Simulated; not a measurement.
Input:

Input:
```yaml
crystal:
  periodic: [false, false, false]
  atoms:
    - {symbol: Si, position_ang: [-0.21661019, 0.51504479, -0.19562472]}
    - {symbol: F, position_ang: [1.42761273, 0.28030563, 0.25640439]}
    - {symbol: H, position_ang: [-0.28300549, -0.65454781, -1.17798046]}
    - {symbol: H, position_ang: [-0.82059814, -0.16031196, 1.03488769]}
basis:
  gaussian:
    orbitals: def2-TZVP
hamiltonian:
  xc: b3lyp
  dispersion: d3bj
total_charge: -1
relax: {f_tol: 0.002, max_steps: 150}
```

Q: Which total energy does the run end on?

A: -390.66370 Eh (B3LYP-D3(BJ)/def2-TZVP). The basis has 80 functions.
